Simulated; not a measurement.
Reactions of `C=C(F)[SeH]`.

Computed with an electronic-structure code on PBE0-D4/def2-TZVP structures; ΔE is electronic, products minus reactants. CBS: MP2 limit from def2 TZ/QZ plus the TZ coupled-cluster correction, frozen cores. This one scheme is used for every species. Elements past krypton have def2 core potentials. For In, Se, Sn outer-core shells are correlated without core-valence functions, which leaves a few kJ/mol of doubt a bond. Scalar relativity is left out up to krypton. One conformer a species, not always the lowest. Close contacts that the SMILES don't draw, and that count in the energies: Se···Al 2.72 Å in `[OH][AlH][CH2][SeH]`.

Task: Order these by ΔE at CCSD(T)/CBS, lowest first. (Estimate.)
A. `C=C(F)[SeH]` + CH₃SH → `C=C(F)SC` + H₂Se
B. `C=C(F)[SeH]` + `CSC(O)=S` → `OC(=S)[SeH]` + `C=C(F)SC`
C. `C=C(F)[SeH]` + `CB(C)[SeH]` → `CB([SeH])[SeH]` + `C=C(C)F`
D. `C=C(F)[SeH]` + `[OH][AlH][CH2]N[SiH3]` → `[OH][AlH][CH2][SeH]` + `C=C(F)N[SiH3]`
E. `C=C(F)[SeH]` + `[CH3][InH][Cl]` → `[CH3][In]([Cl])[SeH]` + `C=CF`
F. `C=C(F)[SeH]` + `[F][SnH]([F])[F]` → `[F][Sn]([F])([F])[SeH]` + `C=CF`

Result: E (-39.8 kcal/mol), F (-29.8 kcal/mol), C (-22.5 kcal/mol), D (-19.7 kcal/mol), A (-3.7 kcal/mol), B (-1.7 kcal/mol).

Largest T1 diagnostic: 0.016, for `CSC(O)=S`.

Wall times of runs on species here: PBE0-D4/def2-TZVP vibrational analysis (14 runs), 4.5 s to 2.8 min each. They ran on 2 to 4 threads of various AMD EPYC, Arm Neoverse and Intel Xeon processors (where recorded). Some shared hosts; development build.
